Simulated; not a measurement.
`B[SiH](C)Cl` + `[F][Al]([F])[SH]` → `B[S][Al]([F])[F]` + `C[SiH2]Cl` at 600 K and 1 bar (cleavage of the B–Si bond).

Isolated molecules relaxed with PBE0-D4/def2-TZVP; ΔE leaves out vibrations. CCSD(T)/CBS adds triple-zeta CCSD(T) − MP2 to the extrapolated MP2 energy (def2 sets, frozen cores). One conformer a species, not always the lowest. Close contacts that the SMILES don't draw, and that count in the energies: H···Al 1.92 Å in `B[S][Al]([F])[F]`.

```csv
species,CCSD(T)/CBS energy (Eh),H − E (kJ/mol),S (J/(mol·K))
`B[SiH](C)Cl`,-815.33808,236.7,432.0
`[F][Al]([F])[SH]`,-840.18239,81.6,374.4
`B[S][Al]([F])[F]`,-865.59097,128.7,411.4
`C[SiH2]Cl`,-789.97638,190.1,364.9
```

H − E and S are ideal-gas, rigid-rotor, harmonic terms from PBE0-D4/def2-TZVP, for one conformer and one mirror image of each species. 1 Eh = 2625.50 kJ/mol, R = 8.31446 J/(mol·K).

Question: By hand: ΔE, ΔH, ΔS and ΔG.

Answer: ΔE = (-865.59097) + (-789.97638) − (-815.33808) − (-840.18239) = -0.04688 Eh = -123.1 kJ/mol. Δ(H − E) = 128.7 + 190.1 − 236.7 − 81.6 = 0.5, so ΔH = -122.6 kJ/mol. ΔS = 411.4 + 364.9 − 432.0 − 374.4 = -30.1 J/(mol·K). ΔG = -122.6 − 600 × (-30.1)/1000 = -104.5 kJ/mol.

Question: By hand: the equilibrium constant, and the temperature at which ΔG would vanish if ΔH and ΔS stayed fixed.

Answer: log₁₀ K = −ΔG/(RT ln 10) = 9.1. ΔG = 0 at ΔH/ΔS = 4073 K, far beyond where these terms or the molecules hold.

ΔH outweighs TΔS. A doubt of 5 kJ/mol in ΔE shifts log₁₀ K by 0.4 here. Other conformers and mirror images would add mixing entropy, several J/(mol·K) or more a flexible species. These are equilibria of isolated gas molecules and say nothing of rates. Largest T1 diagnostic: 0.015 (customary marks: 0.02 for closed shells, 0.045 for open ones).

Wall-clock times of runs on species here (5 to 10 atoms): PBE0-D4/def2-TZVP relaxation (4 runs), 10 to 86 s each; PBE0-D4/def2-TZVP vibrational analysis (4 runs), 26 s to 2.7 min each. They ran on 2 threads of Arm Neoverse V2 or Intel Xeon Platinum 8375C (where recorded). Some hosts were shared, and the program was a development build.
